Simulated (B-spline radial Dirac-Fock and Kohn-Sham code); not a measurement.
**Pa²⁺: non-radiative channels of the 4p1/2 vacancy**

System: the Pa²⁺ ion in the configuration 1s2 2s2 2p6 3s2 3p6 3d10 4s2 4p6 4d10 4f14 5s2 5p6 5d10 5f2 6s2 6p6 6d1, inside a Watson sphere of charge -2 and radius 1.8 Å (a model of the Madelung potential; inside it an electron's potential energy is raised by 16.0 eV).

Model: a relativistic independent-particle model: LDA orbitals of the hole state, radiative multipoles to third order, Auger rates from the Coulomb interaction with a continuum orbital, Dirac-Fock energies. Program: a radial finite-basis atomic code. Kinetic energies are configuration averages from the vacuum level; the two-hole energies are estimated from single-hole states.

```tsv
transition	kinetic energy (eV)	width (meV)	share (%)
N2-N4N6	73.76	1370	10.3
N2-N4N7	80.40	3310	24.9
N2-N3O4	94.17	226	1.7
N2-N3O5	102.2	351	2.6
N2-N5N6	111.0	723	5.4
N2-N5N7	123.4	197	1.5
N2-N4O1	138.1	731	5.5
N2-N4O2	203.7	587	4.4
N2-N5O2	243.4	481	3.6
N2-N4O3	255.0	742	5.6
N2-N4O4	355.1	404	3.0
N2-N4O5	362.4	603	4.5
N2-N6N7	463.8	223	1.7
N2-N6O2	587.7	395	3.0
N2-N7O2	597.4	607	4.6
N2-N7O4	748.6	251	1.9
```

Coster-Kronig rates are the weakest part of this model and often come out 1.5 to 2.5 times too large. Super-Coster-Kronig decay this fast strains the one-particle picture, and such widths tend to come out too large. The listed channels hold 84 % of the non-radiative rate. Summed by principal shells, of 13.3 eV in all: NNO 46.8 %, NNN 44.1 %, NNP 5.7 %, NOO 2.8 %, NOP 0.5 %.

Values without a named source are computed, but for edge energies of neutral atoms, which are taken from tables.
